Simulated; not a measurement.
Gas-phase electronic energies from the program, PBE0-D4/def2-TZVP geometries. CCSD(T)/CBS adds triple-zeta CCSD(T) − MP2 to the extrapolated MP2 energy (def2 sets, frozen cores). Functionals use def2-TZVPP. For Ga outer-core shells are correlated without core-valence functions, which leaves a few kJ/mol of doubt a bond. Scalar relativity is left out up to krypton. One conformer a species, not always the lowest.

Consider the formal exchange of groups at a B–C bond: `BC[SiH2]CC` + `[CH3][GaH][CH3]` → `B[CH2][GaH][CH3]` + `CC[SiH2]C`.

```csv
species,B2PLYP energy (Eh)
`BC[SiH2]CC`,-435.06489
`[CH3][GaH][CH3]`,-2004.85479
`B[CH2][GaH][CH3]`,-2030.27466
`CC[SiH2]C`,-409.65323
```

Problem. Work out ΔE.

Solution. ΔE = (-2030.27466) + (-409.65323) − (-435.06489) − (-2004.85479) = -0.00821 Eh = -0.22 eV. CCSD(T)/CBS gives -0.21 eV.

Largest T1 diagnostic among the species: 0.012.

Wall-clock times of runs on species here: CCSD(T)/def2-TZVPP single point (4 runs), 32 s to 21 min each. They ran on 2 to 4 threads of Arm Neoverse V1 or Intel Xeon Platinum 8488C (where recorded). Some shared hosts; development build.
